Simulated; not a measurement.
Consider the redistribution: `[CH3][In]([CH3])[NH2]` + `OB(O)[TeH]` → `[CH3][In]([NH2])[TeH]` + `CB(O)O`.

Gas-phase electronic energies from the program, PBE0-D4/def2-TZVP geometries. CCSD(T)/CBS adds triple-zeta CCSD(T) − MP2 to the extrapolated MP2 energy (def2 sets, frozen cores). This one scheme is used for every species. DFT in def2-TZVPP. def2 core potentials past Kr. For In, Te outer-core shells are correlated without core-valence functions, which leaves a few kJ/mol of doubt a bond. One conformer a species, not always the lowest.

CCSD(T)/CBS gives -115.9 kJ/mol.

Task: Another level gave -117.6 kJ/mol. Which?
A. BHLYP/def2-TZVPP
B. HF/def2-TZVPP
C. PBE/def2-TZVPP
D. CAM-B3LYP-D4/def2-TZVPP

Result: D. CAM-B3LYP-D4 -117.6, PBE -110.3, BHLYP -126.4, HF/def2-TZVPP -135.9 kJ/mol.

Task: What do rigid-rotor, harmonic-oscillator terms from PBE0-D4/def2-TZVP frequencies (298.15 K, 1 bar) make of the CCSD(T)/CBS value? (An estimate is asked.)

Result: the program gave: ΔZPE = +4.9 kJ/mol, ΔH = -112.1 kJ/mol, ΔS = -17 J/(mol·K), ΔG = -107.1 kJ/mol. Modes under 50 cm⁻¹ make the entropy rough.

Largest T1 diagnostic among the species: 0.013.

From PBE to PBE0 (25 % exact exchange), in def2-TZVPP and without D4, ΔE moves by −6.4 kJ/mol. In def2-TZVPP, CCSD(T) changes the Hartree–Fock value by +25.5 kJ/mol (the triples alone add +3.4 kJ/mol) and MP2 changes it by +25.1 kJ/mol. Leaving LDA and LC-ωPBE aside and taking each functional with its dispersion term where it has one, the values, not all of them listed here, spread over 20.1 kJ/mol, from BHLYP-D4 to revPBE-D4.

CCSD(T)/CBS has its own doubt, a few kJ/mol and more with outer-core shells, so smaller differences from it don't rank the levels.

Wall-clock times of runs on species here (7 to 12 atoms): revPBE-D4/def2-TZVPP single point (4 runs), 1.8 to 5.5 s each on 2 to 4 threads; PBE0-D4/def2-TZVPP single point (4 runs), 2.5 to 9 s each on 2 to 4 threads; B3LYP-D4/def2-TZVPP single point (4 runs), 3.2 to 12 s each on 2 to 4 threads; PBE0-D4/def2-TZVP vibrational analysis (4 runs), 92 s to 3.3 min each on 2 to 4 threads, plus one NVIDIA H100 GPU for one of the runs. They ran on AMD EPYC 7R13 or Arm Neoverse V2 (where recorded). Some hosts and some GPUs were shared, and the program was a development build.
